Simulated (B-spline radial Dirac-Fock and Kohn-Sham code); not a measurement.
# Subshell photoionisation cross sections of Fr⁶⁺ against photon energy

System: the Fr⁶⁺ ion in the configuration 1s2 2s2 2p6 3s2 3p6 3d10 4s2 4p6 4d10 4f14 5s2 5p6 5d10 6s2 6p1.

Level of theory: independent-particle photoionisation in a Dirac-Hartree-Slater potential with a Latter tail, all multipoles, thresholds from Dirac-Fock ΔSCF; a radial atomic solver. Values are in kb; a dash marks an energy below the computed threshold. Values for outer subshells far above threshold carry numerical ripple of a few per cent.

| hν (eV) | 3s | 4s | 4f5/2 | 4f7/2 | 5p3/2 |
| --- | --- | --- | --- | --- | --- |
| 290 | – | – | – | – | 196 |
| 400 | – | – | 1550 | 2240 | 139 |
| 590 | – | – | 1570 | 2090 | 89.8 |
| 734 | – | – | 1120 | 1460 | 68.3 |
| 1000 | – | – | 577 | 745 | 44.3 |
| 2000 | – | 19.7 | 84.7 | 107 | 15.4 |
| 3380 | – | 9.28 | 15.1 | 18.8 | 6.09 |
| 8047.8 | 7.05 | 2.15 | 0.589 | 0.715 | 1.06 |
| 21800 | 1.15 | 0.314 | 0.00878 | 0.0102 | 0.0969 |
| 23800 | 0.964 | 0.263 | 0.00595 | 0.00690 | 0.0771 |
| 79200 | 0.0690 | 0.0183 | 2.50e-05 | 2.70e-05 | 0.00249 |
| 80000 | 0.0674 | 0.0178 | 2.39e-05 | 2.58e-05 | 0.00242 |
| 173000 | 0.0104 | 0.00275 | 7.56e-07 | 7.75e-07 | 0.000227 |

At 173000 eV the multipoles beyond E1 give 26.8 % of 3s, 27.1 % of 4s, 84.6 % of 4f5/2, 83.0 % of 4f7/2, 47.9 % of 5p3/2.
